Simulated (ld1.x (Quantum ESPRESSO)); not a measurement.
## Pseudopotential generation for indium: PAW, PBEsol, fully relativistic.

- Element: In
- Generator: ld1.x (Quantum ESPRESSO) 7.5
- Type: PAW
- Functional: PBEsol
- Relativity: fully relativistic
- Frozen core: [Kr] 4d10
- Valence charge: 3
- Reference configuration: 5s2 5p0.75 (charge +0.25)
- Partial waves: 5s (bound): rcut 1.85, rcutus 2.30 bohr; 5s channel at 0.6 Ry: rcut 1.85, rcutus 2.30 bohr; 5p (bound): rcut 2.15, rcutus 2.30 bohr; 5p channel at 0.05 Ry: rcut 2.15, rcutus 2.30 bohr
- Local potential: all-electron potential smoothed inside 1.80 bohr (lloc = -2)
- Core correction: Bessel-smoothed model core inside 1.75 bohr
- Augmentation charge: PSQ, inside the norm-conserving radii

Open shells are filled in proportion to 2j + 1 (rel_dist='average').

All-electron outer shells of the reference configuration (PBEsol, scalar-relativistic, ld1.x):

```
shell  level (eV)  outermost node (bohr)  outermost maximum (bohr)
   4d      -20.28                   0.40                      0.94
   5s       -9.80                   1.02                      2.13
   5p       -3.87                   1.14                      2.78
```

Q: Tests: 5s2 5p1; 5s2 5p0; 5s1 5p0; 5s1 5p2; 5s2 5p0.5; 5s1 5p1; 5s2 5p1.3. Which has the largest error in its energy relative to the reference configuration, and how large is it?

A: 5s1 5p0, with -230 meV (all-electron minus pseudo) on +23.85 eV.

The ghost test of this file was not conclusive.

The calculation behind this took 2 s of wall time on one thread (processor not recorded).
